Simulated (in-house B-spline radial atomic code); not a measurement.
Whole-atom quantities along the 64-electron series, configuration [Kr] 4d10 4f14 5s2 5p2. Breit and QED terms are first order and not part of the total energy; the density at the nucleus is averaged over the nuclear charge. Computed with a radial B-spline atomic code at the basis-set limit: Dirac-Hartree-Fock, average of the configuration, finite nuclei.

```
  ion   Z  E/Z² (Eh)  Σ<r²> (bohr²)  n(0)/Z³ (bohr⁻³)  Lamb diamagnetic shielding (ppm)  repulsion over attraction  Breit energy (eV)  self-energy (eV)  vacuum polarisation (eV)  Dirac less non-relativistic energy (Eh)
 W10+  74     -2.945         16.517            3.2266                           9569.41                    0.14055              458.1            381.12                   -68.696                                  -868.07
Re11+  75    -2.9638         15.434            3.3581                           9764.28                    0.13918             480.03            401.39                   -73.399                                  -922.56
Os12+  76    -2.9825         14.472            3.4876                           9960.95                    0.13779             502.73            422.55                   -78.384                                  -979.78
Ir13+  77    -3.0011          13.61            3.6368                           10159.6                    0.13639             526.22            444.65                   -83.696                                 -1039.94
Pt14+  78    -3.0196         12.832            3.7857                           10360.4                    0.13498             550.53            467.73                   -89.327                                 -1103.08
Au15+  79    -3.0381         12.127            3.9464                           10563.3                    0.13356             575.67            491.83                   -95.315                                 -1169.37
Hg16+  80    -3.0565         11.484            4.1107                           10768.4                    0.13214             601.66            517.01                   -101.67                                 -1238.89
Tl17+  81    -3.0748         10.895            4.2894                           10975.9                    0.13073             628.53             543.3                   -108.43                                 -1311.84
Pb18+  82    -3.0931         10.354            4.4731                           11185.9                    0.12931              656.3            570.75                    -115.6                                  -1388.3
Bi19+  83    -3.1114         9.8556             4.669                           11398.5                    0.12789                685            599.41                   -123.23                                 -1468.46
Po20+  84    -3.1296         9.3941            4.8672                           11613.8                    0.12648             714.63            629.33                   -131.31                                 -1552.41
At21+  85    -3.1478          8.966            5.1042                           11832.1                    0.12507             745.26            660.56                   -139.97                                 -1640.49
Rn22+  86    -3.1659         8.5679            5.2756                           12052.7                    0.12367             776.83            693.14                      -149                                 -1732.31
```

(1) With what power of Z does the column «Σ<r²> (bohr²)» change over this range?

Results:

(1) A fit of the logarithm of its size against log Z from Z = 74 to 86 has slope -4.34. Unscreened non-relativistic hydrogenic orbitals would give -2.

Time and hardware: 26 timed runs behind this took 0.07 to 2 s of wall time each (median 0.43 s), on one thread (processor not recorded).
